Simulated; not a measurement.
Coulomb parameter of the 5f shell of the nobelium ion No+ in the model configuration [Rn] 5f13 6d1 7s1, as a second difference U = [E(n + 0.25) + E(n - 0.25) - 2 E(n)] / (0.25)^2 with all orbitals relaxed. "Bare": the charge of the atom changes with n. "Screened": the 6d shell takes up the change at fixed total charge, which measures U(5f,5f) + U(6d,6d) - 2 U(5f,6d). Calculated with a radial shooting solver on a logarithmic mesh with Libxc functionals: Dirac Kohn-Sham, BLYP, spin-unpolarised, spherical densities, finite nucleus; open shells are shared between the two j in proportion to 2j + 1; Fermi nuclear charge, rms radius 5.9 fm (estimated from 0.836 A^(1/3) + 0.57 fm).

| case | configuration | E - E(n) (eV) |
|---|---|---|
| start | [Rn] 5f13 6d1 7s1 | 0.000 |
| bare +0.25 | [Rn] 5f13.25 6d1 7s1 | -3.922 |
| bare -0.25 | [Rn] 5f12.75 6d1 7s1 | 4.767 |
| screened +0.25 | [Rn] 5f13.25 6d0.75 7s1 | -2.361 |
| screened -0.25 | [Rn] 5f12.75 6d1.25 7s1 | 2.587 |

U(bare) = 13.515 eV, U(screened by 6d) = 3.617 eV, against the Slater integral F0(5f,5f) = 23.949 eV with frozen orbitals.

Run times: 5 timed runs behind this took 0.16 to 0.17 s of wall time each (median 0.17 s), on one thread (processor not recorded).
